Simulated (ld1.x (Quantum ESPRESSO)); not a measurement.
Ga ultrasoft: all-electron and pseudo phase curves

- Element: gallium
- Generator: ld1.x (Quantum ESPRESSO) 7.5
- Type: ultrasoft
- Functional: BLYP
- Relativity: scalar-relativistic
- Frozen core: [Ar] 3d10
- Valence charge: 3
- Reference configuration: 4s1 4p2
- Partial waves: 4s (bound): rcut 1.35, rcutus 1.55 bohr; 4s channel at 0.05 Ry: rcut 1.35, rcutus 1.55 bohr; 4p (bound): rcut 2.10, rcutus 2.70 bohr; 4p channel at 2.5 Ry: rcut 2.10, rcutus 2.70 bohr
- Local potential: all-electron potential smoothed inside 1.50 bohr (lloc = -1)
- Core correction: a·sin(br)/r model core inside 0.95 bohr
- Augmentation charge: PSQ, radius 1.35 bohr

The phase is arctan(r·u′/u) with u = r·R(r), unwrapped; energies in Ry, scanned from -3 to 5 Ry. A pole is an energy at which the radial function vanishes at the test radius. The pseudo phase is shifted by a multiple of π to meet the all-electron one at the reference energy, and phase errors are pseudo minus all-electron; the curves can meet again beyond the range given. Levels narrower than the energy grid can be missing from the lists of poles. Where the grid stepped over a known ghost or core level, its pole and its step of π were put in at the level’s energy.

```tsv
channel	radius (bohr)	reference energy (Ry)	poles, all-electron	poles, pseudo	unbroken range about the reference energy with phases within 0.05 rad	phase error 1 Ry above the reference energy (rad)
s	2.96	-0.74	-0.14	-2.81, -0.14	above -2.8	+0.000
p	2.96	-0.24	0.80	0.79	the whole range	-0.001
```

Note: ghost state, extra bound levels that the all-electron valence spectrum of the same l lacks: s at -38.2 eV. A true bound ghost makes a file unfit for plane-wave use.

Phases in the p channel:

```
E (Ry)  all-electron  pseudo
 -3.00         1.357   1.356
 -2.76         1.345   1.345
 -2.52         1.332   1.331
 -2.28         1.316   1.315
 -2.04         1.296   1.295
 -1.80         1.270   1.269
 -1.56         1.236   1.235
 -1.32         1.188   1.187
 -1.08         1.114   1.113
 -0.84         0.986   0.985
 -0.60         0.717   0.716
 -0.36         0.049   0.048
 -0.12        -0.831  -0.831
  0.12        -1.238  -1.238
  0.36        -1.416  -1.417
  0.60        -1.515  -1.516
  0.84        -1.581  -1.582
  1.08        -1.632  -1.633
  1.32        -1.677  -1.678
  1.56        -1.721  -1.722
  1.80        -1.768  -1.769
  2.04        -1.825  -1.825
  2.28        -1.900  -1.900
  2.52        -2.012  -2.012
  2.76        -2.205  -2.206
  3.00        -2.588  -2.597
  3.24        -3.277  -3.306
  3.48        -3.889  -3.922
  3.72        -4.201  -4.228
  3.96        -4.362  -4.386
  4.20        -4.456  -4.479
  4.44        -4.519  -4.541
  4.68        -4.563  -4.587
  4.92        -4.597  -4.622
```

Time and hardware: the calculation behind this needed 0.71 s of wall time on one thread (processor not recorded).
